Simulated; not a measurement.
Calculated with an electronic-structure code (gas phase, PBE0-D4/def2-TZVP geometries, no zero-point term in ΔE). CCSD(T)/CBS adds triple-zeta CCSD(T) − MP2 to the extrapolated MP2 energy (def2 sets, frozen cores). This one scheme is used for every species. DFT in def2-TZVPP. Each species was taken in one conformer, which may not be the lowest.

`FBC[SiH3]` + `O[SiH2][SiH3]` → `FBO[SiH2][SiH3]` + `C[SiH3]`  (ligand exchange at a B–C bond)

```json
{"level": "B2PLYP", "ΔE (kJ/mol)": "-136.2"}
{"level": "r2SCAN", "ΔE (kJ/mol)": "-132.9"}
{"level": "MP2/def2-TZVPP", "ΔE (kJ/mol)": "-133.1"}
{"level": "SCS-MP2/def2-TZVPP", "ΔE (kJ/mol)": "-135.5"}
```

Problem. What does CCSD(T)/CBS give? (Best estimate.)

Solution. The calculation gave: -132.4 kJ/mol. The listed levels differ from it by -3.8, -0.5, -0.7, -3.1 kJ/mol.

Largest T1 diagnostic among the species: 0.013.

In def2-TZVPP, CCSD(T) changes the Hartree–Fock value by +12.4 kJ/mol (the triples alone add +1.1 kJ/mol) and MP2 changes it by +13.3 kJ/mol.

CCSD(T)/CBS has its own doubt, a few kJ/mol and more with outer-core shells, so smaller differences from it don't rank the levels.

Wall times of runs on species here (8 to 11 atoms): PBE0-D4/def2-TZVPP single point (4 runs), 0.7 to 3.6 s each; PBE0-D4/def2-TZVP vibrational analysis (3 runs), 18 s to 2.5 min each. They ran on 2 to 4 threads of various AMD EPYC and Arm Neoverse processors. The hosts were shared with other jobs. The program was a development build.
